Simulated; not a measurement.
```yaml
crystal:
  periodic: [false, false, false]
  atoms:
    - {symbol: Ge, position_ang: [0.226831, -1.399255, -0.125601]}
    - {symbol: Ge, position_ang: [-3.863545, -1.305740, 0.390642]}
    - {symbol: Ge, position_ang: [1.426451, 1.902214, -0.019029]}
    - {symbol: Te, position_ang: [-3.120868, 0.782128, -0.900459]}
    - {symbol: Te, position_ang: [1.580114, -0.097035, 1.778913]}
    - {symbol: Te, position_ang: [0.488408, 2.897133, 2.078928]}
    - {symbol: Te, position_ang: [2.543992, -2.390819, -0.028153]}
    - {symbol: Te, position_ang: [2.857969, 1.752993, -2.031099]}
    - {symbol: Te, position_ang: [-0.359180, 0.709519, -1.742794]}
    - {symbol: Te, position_ang: [-1.780171, -2.851159, 0.598651]}
basis:
  gaussian: {orbitals: def2-TZVP, initial_orbitals: start.molden}
hamiltonian: {xc: pbe0, dispersion: d4}
scf: {omitted_lower_state_checks: [starts]}
output: {orbitals: {seedname: orbitals}}
```

The file start.molden holds the orbitals of an earlier run on this structure, at another level or in another basis.

```sh
$ dft run in.yaml --threads 4 --pin off --events-out ev --progress --plain --max-ram 6963MiB
```

Problem. Does this run fit into the memory that it is given?

Solution. No. It has 494 basis functions, and the program plans for 9 GiB where 7 GiB are given.

Cost: the PBE0-D4/def2-TZVP single point behind this (10 atoms in its input) lasted 18 s of wall time on 4 threads of Arm Neoverse V2. The host was shared, and the program was a development build.
